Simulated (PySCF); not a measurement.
How methods differ on the ionisation energy of Am⁹⁴⁺

Am⁹⁴⁺ 1s1 (2S) → Am⁹⁵⁺ (bare nucleus), as a difference of total energies. All numbers are calculated (PySCF 2.14, the spin-free X2C one-electron Hamiltonian (Gaussian nucleus), in an even-tempered Gaussian basis (16 s from 360 bohr⁻², ratio 2.2; 7 p from 540 bohr⁻², ratio 2.4; 4 d from 1600 bohr⁻², ratio 2.4; 3 f from 2400 bohr⁻², ratio 2.4; 3 g from 3600 bohr⁻², ratio 2.4)). The calculations carry no spin-orbit coupling.

| method | ionisation energy (eV) |
| --- | --- |
| UHF | 142461.2 |
| LDA | 142330.3 |
| PBE | 142496.6 |
| PBE0 | 142487.7 |
| r2SCAN | 142490.3 |
| B97-3 | 142492.8 |
| BLYP | 142509.1 |

For one electron Hartree-Fock is exact for this Hamiltonian up to the basis; QED and nuclear recoil make up the gap, and the density functionals add self-interaction.

For comparison: 142153.5 ± 0.9 eV (theoretical estimate listed by NIST; NIST Atomic Spectra Database, ionization energies).
